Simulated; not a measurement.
Reactions of C2H8GaN (`C[CH](N)[GaH2]`).

Program: an electronic-structure code. Geometries: PBE0-D4/def2-TZVP. ΔE: electronic, gas phase. CBS: MP2 limit from def2 TZ/QZ plus the TZ coupled-cluster correction, frozen cores. This one scheme is used for every species. Double bonds are as drawn, so ΔE can hold a change between cis and trans. Functionals use def2-TZVPP. B3LYP here is the variant with VWN-RPA as its local correlation; programs differ in this. For Ga, Se outer-core shells are correlated without core-valence functions, which leaves a few kJ/mol of doubt a bond. Scalar relativity is left out up to krypton. One conformer a species, not always the lowest. Close contacts that the SMILES don't draw, and that count in the energies: Ga···N 2.54 Å in `C[CH](N)[GaH2]`; Ga···O 2.10 Å in `[CH3][Al]([OH])[Se][GaH2]`.

```
                                                                       reaction  CCSD(T)/CBS(def2) (eV)
                                `C[CH](N)[GaH2]` + CH₃SH → `CSC(C)N` + `[GaH3]`                       ?
                    `C[CH](N)[GaH2]` + `[OH][GaH2]` → `[OH][GaH][GaH2]` + `CCN`                   -0.72
                                              `C[CH](N)[GaH2]` → `CC[NH][GaH2]`                   -0.93
                                          `C[CH](N)[GaH2]` → `C[CH2][GaH][NH2]`                       ?
`C[CH](N)[GaH2]` + `[CH3][Al]([OH])[SeH]` → `[CH3][Al]([OH])[Se][GaH2]` + `CCN`                   -1.90
                                     `C[CH](N)[GaH2]` → `[CH3][Ga]([CH3])[NH2]`                   -2.01
                               `C[CH](N)[GaH2]` + ethane → `CCC(C)N` + `[GaH3]`                    0.06
                      `C[CH](N)[GaH2]` + `CC1BO1` → `[GaH2][CH]1BO1` + `CC(C)N`                   -0.26
                     `C[CH](N)[GaH2]` + `C/C=N/C` → `C/N=[C](\C)[GaH2]` + `CCN`                       ?
                                  `C[CH](N)[GaH2]` + H₂O → `[OH][GaH2]` + `CCN`                   -0.98
```

(1) Fill in the missing values. (An estimate is asked.)

Largest T1 diagnostic: 0.016, for `[GaH2][CH]1BO1`.

Results:

(1) The program gave: `C[CH](N)[GaH2]` + CH₃SH → `CSC(C)N` + `[GaH3]`: -0.01 eV; `C[CH](N)[GaH2]` → `C[CH2][GaH][NH2]`: -1.50 eV; `C[CH](N)[GaH2]` + `C/C=N/C` → `C/N=[C](\C)[GaH2]` + `CCN`: +0.03 eV.

Wall-clock times of runs on species here (3 to 16 atoms): PBE0-D4/def2-TZVPP single point (20 runs), 0.2 to 7 s each on 2 to 4 threads, plus one NVIDIA H100 GPU for 2 of the runs; PBE0-D4/def2-TZVP relaxation (20 runs), 0.8 to 72 s each on 2 to 4 threads, plus one NVIDIA H100 GPU for 3 of the runs; CCSD(T)/def2-TZVPP single point (20 runs), 0.3 s to 11 min each on 2 to 4 threads, plus one NVIDIA H100 GPU for 3 of the runs; PBE0-D4/def2-TZVP vibrational analysis (18 runs), 0.8 s to 5.7 min each on 2 to 4 threads, plus one NVIDIA H100 GPU for 2 of the runs. They ran on various AMD EPYC, Arm Neoverse and Intel Xeon processors (where recorded). Some hosts and some GPUs were shared with other jobs. The program was a development build.
